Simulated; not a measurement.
Spin states of arsine, started from a rough parent molecule geometry. Each multiplicity (1, 3) was relaxed separately, from its own PBE0/def2-TZVP geometry; that of the singlet:

```xyz
4

As     0.0024    -0.0011     0.6356
H     -0.7679    -1.0041    -0.2107
H     -0.4871     1.1669    -0.2080
H      1.2526    -0.1618    -0.2168
```

Charge 0. Energies are electronic, without zero-point terms. Runs at multiplicity 5 are not shown (unconverged, doubtful or too high), so this orders the listed states alone. The multiplicity alone is fixed; the spatial state is the one that the search reached.

Results with frozen-core CCSD(T)/def2-TZVP (unrestricted):

```json
[
 {"state": "singlet", "ΔE (kcal/mol)": "0.0", "<S²> of the reference": "0.00", "point group": "C3v", "bonding": "same bonds", "Hessian": "minimum"},
 {"state": "triplet", "ΔE (kcal/mol)": "76.8", "<S²> of the reference": "2.02", "point group": "Cs", "bonding": "separated AsH2 + H (closest contact H···H 3.9 Å)", "Hessian": "shallow minimum of a very loose contact (lowest mode 25 cm⁻¹)"}
]
```

- singlet: Bond lengths (Å): As1–H2 1.519, As1–H3 1.519, As1–H4 1.519; angles (°): H2–As1–H3 92.5, H2–As1–H4 92.5, H3–As1–H4 92.5.
- triplet: Bond lengths (Å): As1–H2 1.524, As1–H4 1.524; angles (°): H2–As1–H4 91.2; closest contact between the pieces: H3···H4 3.92.

triplet: Which piece holds the spin is not read from the run.
triplet: Distances between the pieces and their soft modes are only loosely converged.
